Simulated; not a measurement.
**Abstraction of H: BHF2 + SbH2 → BF2 + SbH3**

Species: BHF2 `FBF`, singlet; SbH2 `[SbH2]`, doublet; BF2 `F[B]F`, doublet; SbH3 (stibine) `[SbH3]`, singlet. A radical takes H: the energy is the difference in strength between the B–H bond broken and the Sb–H bond made.

Shapes, held fixed at every level: PBE0-D4/def2-TZVP. Programs: an electronic-structure code. The zero-point and thermal change to 298 K, harmonic and unscaled (PBE0-D4/def2-TZVP), is -6.2 kJ/mol.

| level | kind | ΔH(298 K) (kJ/mol) | less CCSD(T)/def2-TZVPP | core time (sum over the molecules) |
| --- | --- | --- | --- | --- |
| HF/def2-TZVPP | Hartree–Fock | +176.6 | +1.5 | – |
| SPW92/def2-TZVPP | LDA | +156.9 | -18.2 | 3.6 s |
| PBE-D4/def2-TZVPP | GGA | +157.7 | -17.4 | 6.6 s |
| r2SCAN-D4/def2-TZVPP | meta-GGA | +160.6 | -14.5 | 11 s |
| PBE0-D4/def2-TZVPP | global hybrid | +165.7 | -9.4 | 4.6 s |
| r2SCAN0-D4/def2-TZVPP | global hybrid | +167.2 | -7.9 | 9.8 s |
| CCSD/def2-TZVPP | coupled cluster or CI | +178.1 | +3.0 | – |
| CCSD(T)/def2-TZVPP | coupled cluster or CI | +175.1 | 0.0 | 34 s |

The highest level, CCSD(T)/def2-TZVPP, gives ΔH(298 K) = +175.1 kJ/mol; the levels span +156.9 to +178.1. The column of differences is taken from that level and isn't an error. No measured value is set beside it here. Open shells run unrestricted unless RO is named. For atoms past krypton def2 sets carry core potentials with scalar relativity. Correlated rows may include outer-core shells of Sb, which these sets cover unevenly. Core time is wall time times threads, on shared x86 and Arm servers, and rough.

Cost: 28 timed runs behind this (inputs of 3 to 4 atoms) took 0.25 to 14 s of wall time each (median 0.96 s), on 2 threads (processor not recorded). For example: PBE0-D4/def2-TZVPP single point (4 runs), 0.35 to 0.85 s each; r2SCAN0-D4/def2-TZVPP single point (4 runs), 0.65 to 2 s each; r2SCAN-D4/def2-TZVPP single point (4 runs), 0.75 to 2.4 s each; PBE0-D4/def2-TZVP vibrational analysis (4 runs), 2.1 to 14 s each. The times give a sense of scale, and aren't a controlled comparison. The program was a development build.
